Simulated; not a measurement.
The gradient vanishes at this geometry of [GeH4]+ (point group C3v).

```xyz
5

Ge     0.1436     0.2037     0.2524
H     -0.6617    -0.9386    -1.1632
H      0.5602    -1.0104     1.0963
H     -1.1889     0.9117     0.5400
H      1.1469     0.8337    -0.7253
```
Charge +1, spin multiplicity 2.

Problem. Minimum or saddle, according to PBE/def2-TZVP, unrestricted as run?

Solution. Minimum. Harmonic wavenumbers (cm⁻¹): 156, 156, 705, 766, 811, 811 (the lowest ones). Another start of this set ends 20.4 kcal/mol lower at this level (bonds 2 Ge–H, 1 H–H: H2 bound side-on to GeH2+; Cs). At this point <S²> = 0.75.
